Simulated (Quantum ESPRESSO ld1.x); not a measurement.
Values are calculated unless marked as measured or tabulated.
Species: neutral californium. Configuration: [Rn] 5f10 7s2 (the NIST ground configuration).

Code: ld1.x of Quantum ESPRESSO 7.5. Model: Dirac Kohn-Sham, LDA (Slater exchange, VWN5 correlation), spin-unpolarised, spherical densities, point nucleus; open shells fill j = l - 1/2 first.

Energy parts (Ry):
part                      energy
total                  -66186.15
kinetic                 84516.84
electron-nucleus      -174120.81
Hartree                 24464.88
exchange-correlation    -1047.06

Orbitals (lengths in bohr, moments of r in powers of bohr; <r^-3> diverges for s and p1/2):
1s1/2: occ. 2; eigenvalue (Ry) -9948.41; <r^4> 1.383e-07; <1/r> 138.9; small-component weight 1.48e-01
2s1/2: occ. 2; eigenvalue (Ry) -1903.90; <r^4> 0.00001815; <1/r> 35.60; small-component weight 3.54e-02
2p1/2: occ. 2; eigenvalue (Ry) -1839.05; <r^4> 0.00001019; <1/r> 35.43; small-component weight 3.55e-02
2p3/2: occ. 4; eigenvalue (Ry) -1451.87; <r^-3> 44540; <r^4> 0.00002159; <1/r> 24.52; small-component weight 2.92e-02
3s1/2: occ. 2; eigenvalue (Ry) -489.981; <r^4> 0.0006453; <1/r> 12.83; small-component weight 1.23e-02
3p1/2: occ. 2; eigenvalue (Ry) -460.606; <r^4> 0.0005412; <1/r> 12.70; small-component weight 1.22e-02
3p3/2: occ. 4; eigenvalue (Ry) -369.912; <r^-3> 11360; <r^4> 0.0009335; <1/r> 9.804; small-component weight 1.03e-02
3d3/2: occ. 4; eigenvalue (Ry) -324.757; <r^-3> 2036; <r^4> 0.0005805; <1/r> 9.711; small-component weight 1.02e-02
3d5/2: occ. 6; eigenvalue (Ry) -307.081; <r^-3> 1506; <r^4> 0.0006754; <1/r> 9.169; small-component weight 9.79e-03
4s1/2: occ. 2; eigenvalue (Ry) -129.178; <r^4> 0.01270; <1/r> 5.500; small-component weight 4.56e-03
4p1/2: occ. 2; eigenvalue (Ry) -115.733; <r^4> 0.01273; <1/r> 5.381; small-component weight 4.46e-03
4p3/2: occ. 4; eigenvalue (Ry) -91.3219; <r^-3> 3103; <r^4> 0.02072; <1/r> 4.383; small-component weight 3.73e-03
4d3/2: occ. 4; eigenvalue (Ry) -70.3543; <r^-3> 529.6; <r^4> 0.02091; <1/r> 4.212; small-component weight 3.52e-03
4d5/2: occ. 6; eigenvalue (Ry) -65.9801; <r^-3> 380.1; <r^4> 0.02380; <1/r> 4.020; small-component weight 3.35e-03
4f5/2: occ. 6; eigenvalue (Ry) -38.3268; <r^-3> 97.58; <r^4> 0.02277; <1/r> 3.777; small-component weight 3.01e-03
4f7/2: occ. 8; eigenvalue (Ry) -37.1278; <r^-3> 90.51; <r^4> 0.02422; <1/r> 3.706; small-component weight 2.94e-03
5s1/2: occ. 2; eigenvalue (Ry) -29.4143; <r^4> 0.2109; <1/r> 2.489; small-component weight 1.57e-03
5p1/2: occ. 2; eigenvalue (Ry) -23.9467; <r^4> 0.2462; <1/r> 2.374; small-component weight 1.46e-03
5p3/2: occ. 4; eigenvalue (Ry) -17.7042; <r^-3> 788.5; <r^4> 0.4071; <1/r> 1.992; small-component weight 1.19e-03
5d3/2: occ. 4; eigenvalue (Ry) -9.78156; <r^-3> 114.4; <r^4> 0.6426; <1/r> 1.772; small-component weight 9.76e-04
5d5/2: occ. 6; eigenvalue (Ry) -8.85670; <r^-3> 80.48; <r^4> 0.7461; <1/r> 1.695; small-component weight 9.16e-04
5f5/2: occ. 6; eigenvalue (Ry) -0.35500; <r^-3> 10.21; <r^4> 8.311; <1/r> 1.148; small-component weight 4.57e-04
5f7/2: occ. 4; eigenvalue (Ry) -0.23693; <r^-3> 9.043; <r^4> 11.58; <1/r> 1.105; small-component weight 4.28e-04
6s1/2: occ. 2; eigenvalue (Ry) -4.12436; <r^4> 5.263; <1/r> 1.032; small-component weight 3.75e-04
6p1/2: occ. 2; eigenvalue (Ry) -2.52302; <r^4> 8.798; <1/r> 0.9103; small-component weight 2.96e-04
6p3/2: occ. 4; eigenvalue (Ry) -1.57032; <r^-3> 110.4; <r^4> 18.70; <1/r> 0.7396; small-component weight 2.05e-04
7s1/2: occ. 2; eigenvalue (Ry) -0.30736; <r^4> 473.9; <1/r> 0.3221; small-component weight 3.67e-05

The highest occupied level is 5f7/2 at -3.224 eV. For comparison, the ionisation energy in NIST's Atomic Spectra Database is 6.282 eV (measured). In exact Kohn-Sham theory the highest level is minus the ionisation energy, but local and semilocal functionals leave it too shallow, through self-interaction and a potential that decays too fast; potentials with the right tail come closer. The density falls to 0.001 e/bohr^3 at r = 5.06 bohr. Summed over all electrons, <r^2> = 90.23 bohr^2, which gives a Langevin (diamagnetic) susceptibility term of -71.5 x 10^-6 cm^3/mol.

Beside tabulated values, note that spin-unpolarised runs miss the spin-polarisation part of the exchange energy of open shells.

Timing: the run behind this needed 0.85 s on one thread (processor not recorded).
